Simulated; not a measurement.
Fm III, 98 electrons, occupied as [Rn] 5f12. Calculated with a radial shooting solver on a logarithmic mesh with Libxc functionals: Dirac Kohn-Sham, PBEsol, spin-unpolarised, spherical densities, finite nucleus; open shells fill j = l - 1/2 first; Fermi nuclear charge, rms radius 5.89 fm (estimated from 0.836 A^(1/3) + 0.57 fm).

Normalised radial functions P(r) = r R(r) (large component), r in bohr:

r           5d3/2    6s1/2    5f5/2
0.001632   0.0004   0.1145   0.0000
0.002194   0.0007   0.1295   0.0000
0.00295    0.0013   0.1419   0.0000
0.003966   0.0025   0.1481   0.0000
0.005332   0.0050   0.1434   0.0000
0.007111   0.0097   0.1222   0.0001
0.009561   0.0191   0.0775   0.0002
0.01285    0.0373   0.0064   0.0007
0.01728    0.0712  -0.0852   0.0018
0.02324    0.1307  -0.1746   0.0048
0.03124    0.2264  -0.2176   0.0123
0.04167    0.3552  -0.1639   0.0295
0.05602    0.4960   0.0097   0.0678
0.07531    0.5629   0.2267   0.1421
0.1013     0.4250   0.2959   0.2644
0.1361     0.0022   0.0607   0.4201
0.183     -0.5500  -0.3213   0.5369
0.2441    -0.7855  -0.3760   0.4915
0.3282    -0.3329   0.1101   0.1827
0.4413     0.6213   0.5852  -0.3376
0.5933     1.3142   0.3024  -0.8280
0.7977     1.2447  -0.5455  -1.0334
1.064      0.7259  -1.0604  -0.9264
1.43       0.2639  -0.9166  -0.6581
1.923      0.0581  -0.4702  -0.3890
2.586      0.0070  -0.1456  -0.1912
3.476      0.0004  -0.0251  -0.0751
4.674      0.0000  -0.0021  -0.0215

5d3/2: eigenvalue -158.83 eV, 2 radial nodes at r = 0.136, 0.367 bohr, <r> = 0.728 bohr, 90 % of the charge inside 1.06 bohr. 6s1/2: eigenvalue -74.189 eV, 5 radial nodes at r = 0.0131, 0.0553, 0.143, 0.312, 0.664 bohr, <r> = 1.26 bohr, 90 % of the charge inside 1.79 bohr. 5f5/2: eigenvalue -20.515 eV, 1 radial node at r = 0.367 bohr, <r> = 1.09 bohr, 90 % of the charge inside 1.76 bohr.

Cost: the run behind this took 0.19 s of wall time on one thread (processor not recorded).
